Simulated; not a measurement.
Reaction (ligand exchange at the Al–N bond): `NC[NH][AlH2]` + silanol → `[AlH2][O][SiH3]` + `NCN`

Program: an electronic-structure code. Geometries: PBE0-D4/def2-TZVP. ΔE: electronic, gas phase. CCSD(T)/CBS is the MP2 limit (def2-TZVPP, def2-QZVPP) plus CCSD(T) − MP2 in def2-TZVPP, frozen cores. Functionals use def2-TZVPP. HSE06 is defined as in plane-wave codes. One conformer a species, not always the lowest.

CCSD(T)/CBS gives -64.4 kJ/mol.

Task: Another level gave -64.6 kJ/mol. Which?
A. r2SCANh/def2-TZVPP
B. LDA (SPW92)/def2-TZVPP
C. HSE06-D4/def2-TZVPP
D. BHLYP/def2-TZVPP

Result: A. r2SCANh -64.6, BHLYP -72.9, HSE06-D4 -60.5, LDA (SPW92) -51.0 kJ/mol.

Largest T1 diagnostic among the species: 0.012.

In def2-TZVPP, CCSD(T) changes the Hartree–Fock value by +17.1 kJ/mol (the triples alone add +3.0 kJ/mol) and MP2 changes it by +17.5 kJ/mol. From BLYP to BHLYP (50 % exact exchange), in def2-TZVPP and without D4, ΔE moves by −8.8 kJ/mol.

CCSD(T)/CBS has its own doubt, a few kJ/mol and more with outer-core shells, so smaller differences from it don't rank the levels.

Wall-clock times of runs on species here (6 to 11 atoms): PBE0-D4/def2-TZVPP single point (4 runs), 0.8 to 4.1 s each; PBE0-D4/def2-TZVP vibrational analysis (4 runs), 22 s to 3.2 min each. They ran on 2 to 4 threads of Arm Neoverse V1 or Intel Xeon 6975P-C (where recorded). Some hosts were shared, so the times are rough. The program was a development build.
